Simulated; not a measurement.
The numbers below are computed, except where a source is named.
All-electron atom: Xe3+ in [Kr] 4d10 5s2 5p3. Code: a radial shooting solver on a logarithmic mesh with Libxc functionals. Model: scalar-relativistic Kohn-Sham, LDA (Slater exchange, Perdew-Wang correlation), spin-polarised, spherical densities, point nucleus; open shells are filled with parallel spins first (spin-orbit coupling, left out, can overturn this in heavy ions).

Local quantities along the radius. ELF = 1/(1 + alpha^2) is the electron localisation function; alpha = (tau - tau_W)/tau_unif compares the Pauli kinetic energy density with that of the uniform gas (summed over spins). tau is taken from the large components.

```
   r/bohr * ELF (the largest magnitude, 0.999, reaches the edge; | marks zero)
 0.001951 |                                                      *
 0.002271 |                                                      *
 0.002644 |                                                      *
 0.003078 |                                                      *
 0.003555 |                                                      *
 0.004138 |                                                      *
 0.004817 |                                                      *
 0.005564 |                                                      *
 0.006477 |                                                      *
  0.00754 |                                                      *
 0.008708 |                                                      *
  0.01014 |                                                      *
   0.0118 |                                                     *
  0.01374 |                                                     *
  0.01587 |                                                    *
  0.01847 |                                                  *
   0.0215 |                                             *
  0.02483 |                                      *
  0.02891 |                            *
  0.03366 |                    *
  0.03887 |                 *
  0.04525 |                  *
  0.05268 |                        *
  0.06133 |                                *
  0.07083 |                                      *
  0.08245 |                                        *
  0.09599 |                                      *
   0.1109 |                                *
   0.1291 |                      *
   0.1502 |                 *
   0.1735 |                    *
    0.202 |                              *
   0.2352 |                                      *
   0.2738 |                                         *
   0.3162 |                                      *
   0.3681 |                         *
   0.4285 |           *
   0.4948 |            *
   0.5761 |                           *
   0.6707 |                                       *
   0.7745 |                                         *
   0.9017 |                                     *
     1.05 |                           *
    1.222 |                 *
    1.411 |                *
    1.643 |                          *
    1.913 |                                      *
    2.209 |                                           *
    2.572 |                                          *
    2.994 |                                 *
    3.457 |                  *
    4.025 |    *
    4.686 |*
    5.455 *
      6.3 *
```

On this mesh the ELF has minima near r = 0.039, 0.15, 0.43, 1.4 bohr, which separate the shells, and maxima near 0.0011 (1.00), 0.082 (0.75), 0.27 (0.76), 0.77 (0.77), 2.2 (0.80).

Cost: the run behind this took 0.23 s on one thread of Arm Neoverse V2. The host was shared with other jobs, which can slow a run.
